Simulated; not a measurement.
CH8GeSi2 can be A, `[CH3][GeH]1[SiH2][SiH2]1`, or B, `[SiH3][SiH]1[CH2][GeH2]1`.

Gas-phase electronic energies from the program, PBE0-D4/def2-TZVP geometries. CCSD(T)/CBS adds triple-zeta CCSD(T) − MP2 to the extrapolated MP2 energy (def2 sets, frozen cores). Functionals use def2-TZVPP. B3LYP here is the variant with VWN-RPA as its local correlation; programs differ in this. For Ge outer-core shells are correlated without core-valence functions, which leaves a few kJ/mol of doubt a bond. Scalar relativity is left out up to krypton.

**Question.** Which isomer does CCSD(T)/CBS put lower? Give the gap. (Best estimate.)

**Answer.** The calculation gave: A, by 7.9 kcal/mol.

**Question.** Give E(B) − E(A) in kcal/mol with B2PLYP, r2SCAN-D4, HF/def2-TZVPP, B3LYP-D4, MP2/def2-TZVPP, PBE0-D4, B3LYP. (An estimate is asked.)

**Answer.** Computed: B2PLYP 7.9, r2SCAN-D4 8.9, HF/def2-TZVPP 7.2, B3LYP-D4 8.1, MP2/def2-TZVPP 7.6, PBE0-D4 9.7, B3LYP 8.3. None reverses the order clearly.

Largest T1 diagnostic: 0.013.

Wall-clock times of runs on species here (12 atoms): PBE0-D4/def2-TZVPP single point (2 runs), 4.4 to 4.5 s each; CCSD(T)/def2-TZVPP single point (2 runs), 3.8 to 3.9 min each. They ran on 4 threads of Arm Neoverse V1 or Arm Neoverse V2. The hosts were shared with other jobs. The program was a development build.
